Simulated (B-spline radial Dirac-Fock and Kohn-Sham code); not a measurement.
# Neutral dubnium: differential elastic cross section for electrons at 300 keV

Method: relativistic (Dirac) partial waves in the static field of the Dirac-Fock atom with Furness-McCarthy exchange, without polarisation or absorption potentials. Computed with a B-spline atomic structure program.

The run's input, task.json:

```json
{"items": [{
  "Z": 105,
  "q": 0,
  "cfg": [[1, 0, 2], [2, 0, 2], [2, 1, 6], [3, 0, 2], [3, 1, 6], [3, 2, 10], [4, 0, 2], [4, 1, 6], [4, 2, 10], [4, 3, 14], [5, 0, 2], [5, 1, 6], [5, 2, 10], [5, 3, 14], [6, 0, 2], [6, 1, 6], [6, 2, 3], [7, 0, 2]],
  "A": 268,
  "rrms": 5.9599,
  "do": "elastic",
  "energies": [[300000, 0]],
  "theta": [0, 1, 2, 3, 5, 7, 10, 15, 20, 25, 30, 40, 50, 60, 70, 80, 90, 100, 110, 120, 130, 140, 150, 160, 170, 180]
}]}
```

Launch: `python xray2_run.py task.json out`

```csv
θ (°),dσ/dΩ (a₀²/sr),Sherman function
0,1860,0.000
1,129,0.000
2,19.6,0.000
3,5.49,0.000
5,1.04,0.000
7,0.332,0.000
10,0.0960,0.000
15,0.0219,0.003
20,0.00760,0.010
25,0.00331,0.021
30,0.00169,0.036
40,0.000638,0.056
50,0.000335,0.039
60,0.000213,-0.019
70,0.000150,-0.105
80,0.000112,-0.208
90,8.64e-05,-0.319
100,6.78e-05,-0.429
110,5.38e-05,-0.533
120,4.32e-05,-0.619
130,3.51e-05,-0.675
140,2.91e-05,-0.683
150,2.46e-05,-0.624
160,2.16e-05,-0.484
170,1.99e-05,-0.267
180,1.93e-05,0.000
```

The total elastic cross section is 0.651 a₀², the first transport cross section 0.00173 a₀² and the second, weighted with (3/2) sin²θ, 0.00381 a₀². The mean deflection is ⟨1 − cos θ⟩ = 0.00266, and 0.045 % of the collisions scatter beyond 90°.
